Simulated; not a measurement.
A geometry optimisation was started from the structure below. ZrH3, start shape: pyramidal, angles summing to 284°.

```xyz
4

Zr     0.0000     0.0000     0.8357
H      1.7831     0.0000    -0.2786
H     -0.8916     1.5442    -0.2786
H     -0.8916    -1.5442    -0.2786
```
Charge 0, spin multiplicity 2.

The numbers are results of CCSD(T)/def2-TZVP with def2 ECPs, unrestricted, no frozen orbitals as run, not measurements.

After 12 energy evaluations the energy has fallen by 30.6 kcal/mol and the intended bonds are there, in a shape that is trigonal planar. The end point (D3h): minimum.

Final geometry:
```xyz
4

Zr    -0.0001     0.0000     0.0152
H      1.8669     0.0000    -0.0051
H     -0.9335     1.6169    -0.0051
H     -0.9335    -1.6169    -0.0051
```

At the end point <S²> of the reference = 0.76. Frozen orbitals beyond the core potentials: 0. Spin–orbit coupling is left out, which matters for heavy atoms. The multiplicity was held at 2; other spin states were not compared, and one may lie lower. Bonds are judged by distance (1.2 times the sum of covalent radii, 1.32 for bridging hydrogen, 1.5 where pieces are held stiffly; atoms across a flat four-ring of two O, N, S or halogen bridges, and doubly bridged s-block atoms, are not joined).
